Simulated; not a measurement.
Reactions of `OC[BH][AlH][SH]`.

Program: an electronic-structure code. Geometries: PBE0-D4/def2-TZVP. ΔE: electronic, gas phase. CBS: MP2 limit from def2 TZ/QZ plus the TZ coupled-cluster correction, frozen cores. This one scheme is used for every species. DFT in def2-TZVPP. For Br, Ga, Se outer-core shells are correlated without core-valence functions, which leaves a few kJ/mol of doubt a bond. Scalar relativity is left out up to krypton. One conformer a species, not always the lowest. Close contacts that the SMILES don't draw, and that count in the energies: B···O 1.69 Å in `OC[BH][AlH][SH]`; O···B 1.68 Å in `BCO`; O···Ga 2.46 Å in `[CH3][GaH][BH]CO`; B···O 1.69 Å in `OCBBCl`.

| reaction | CCSD(T)/CBS(def2) (kJ/mol) |
| --- | --- |
| `OC[BH][AlH][SH]` + CH₄ → `CBCO` + `[AlH2][SH]` | -26 |
| `OC[BH][AlH][SH]` + `C=N` → `C=[N][AlH][SH]` + `BCO` | -97 |
| `OC[BH][AlH][SH]` + `[CH3][GaH][SH]` → `[CH3][GaH][BH]CO` + `[SH][AlH][SH]` | -38 |
| `OC[BH][AlH][SH]` + `CC(C)O[SiH3]` → `C[CH](C)[AlH][SH]` + `OCBO[SiH3]` | ? |
| `OC[BH][AlH][SH]` + `OBCl` → `[OH][AlH][SH]` + `OCBBCl` | -7 |
| `OC[BH][AlH][SH]` + `[SiH3]S` → `[SiH3][S][AlH][SH]` + `BCO` | -150 |
| `OC[BH][AlH][SH]` + `ClBBr` → `OCBBCl` + `[SH][AlH][Br]` | -100 |
| `OC[BH][AlH][SH]` + CH₃OH → `C[O][AlH][SH]` + `BCO` | ? |
| `OC[BH][AlH][SH]` + `B[Se]CF` → `B[Se][CH2][AlH][SH]` + `OCBF` | -290 |
| `OC[BH][AlH][SH]` + `CC(C)[SiH3]` → `OC[BH][AlH2]` + `CC(C)([SiH3])S` | ? |

Problem. Fill in the missing values. (Best estimate.)

Solution. Computed: `OC[BH][AlH][SH]` + `CC(C)O[SiH3]` → `C[CH](C)[AlH][SH]` + `OCBO[SiH3]`: -212.1 kJ/mol; `OC[BH][AlH][SH]` + CH₃OH → `C[O][AlH][SH]` + `BCO`: -160.5 kJ/mol; `OC[BH][AlH][SH]` + `CC(C)[SiH3]` → `OC[BH][AlH2]` + `CC(C)([SiH3])S`: +172.1 kJ/mol.

Largest T1 diagnostic: 0.014, for `B[Se][CH2][AlH][SH]`.

Wall times of runs on species here (4 to 15 atoms): PBE0-D4/def2-TZVPP single point (28 runs), 0.25 to 6 s each on 2 to 4 threads, plus one NVIDIA H100 GPU for 2 of the runs; PBE0-D4/def2-TZVP vibrational analysis (22 runs), 1.7 s to 4.6 min each on 2 to 4 threads. They ran on various AMD EPYC and Arm Neoverse processors (where recorded). Some hosts and some GPUs were shared, so the times are rough. The program was a development build.
